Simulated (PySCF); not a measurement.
Core-level binding energies of Cu(CNMe)(CF3)

Cu(CNMe)(CF3), C₃H₃CuF₃N (singlet state).
Cartesian coordinates in Å at the PBE0-D3(BJ)/def2-SVP level; atoms count from 1:
```xyz
11
C3H3CuF3N angstrom
Cu     0.0131   -0.0224   -1.2804
C      0.0046   -0.0367    0.5652
N     -0.0009   -0.0346    1.7292
C     -0.0080   -0.0265    3.1358
H     -0.9159    0.4750    3.5000
H      0.8756    0.5104    3.5088
H      0.0085   -1.0587    3.5138
C      0.0261    0.0144   -3.2448
F     -1.0593   -0.5634   -3.8284
F      1.0921   -0.6176   -3.8072
F      0.0623    1.2746   -3.7611
```

Method used: delta-SCF UKS SCAN, pcX-2 on the ionised atom (unc-x2c-TZVPall on a metal), pcseg-1 elsewhere, spin-free X2C in PySCF 2.14.0. These are vertical core ionisation energies against the vacuum level, from separate self-consistent calculations with and without the core hole.

Q: What binding energy does each computed site have?

A: 
```tsv
atom(s)	environment	level	binding energy (eV)	2p1/2 (eV)	above the level's lowest (eV)	count
Cu1	copper bonded to 2 C	Cu 2p3/2	938.65	959.30	0.00	1
F9/F10/F11	fluorine bonded to C	F 1s	691.79	–	0.00	3
N3	nitrogen bonded to 2 C	N 1s	407.46	–	0.00	1
C8	carbon bonded to Cu and 3 F	C 1s	295.24	–	+1.08	1
C4	carbon bonded to N and 3 H	C 1s	294.16	–	0.00	1
```

Lowest listed C 1s: C4, bonded to N and 3 H. Highest, 1.08 eV above it: C8, bonded to 3 F and Cu.

Q: What is the longest wavelength that can ionise N 1s of N3 vertically?

A: λ = hc/E = 12398.42 eV Å / 407.46 eV = 30.429 Å.

Topologically equivalent atoms share the value of their first member; where this conformer doesn't relate them by symmetry, their own values could differ. The list is incomplete; no value stands for C 1s of C2 (hole states with ⟨S²⟩ of 1 or more are left out). The 2p values aren't plain energy differences: one relaxed spin-free 2p hole is combined with a matrix within the shell (ground-state 2p orbital-energy differences and spin–orbit coupling). 2p3/2, the mean of its two sublevels, lies a third of the splitting below the shell's mean and 2p1/2 two thirds above it; the statistical areas are 2:1. 2p1/2 minus 2p3/2 (ligand field included): Cu 20.65 eV. Satellites of the metal's 2p lines aren't described. Geometry: PBE0-D3(BJ)/def2-SVP; no solvent, vibrations or thermal averaging. Metal 2p energies of this one-determinant scheme are less reliable than its 1s energies.

The PySCF run behind this (11 atoms in its input) took 99 s (wall time) on one thread of Arm Neoverse V1, with a peak memory of 0.66 GiB. The host was shared with other jobs.
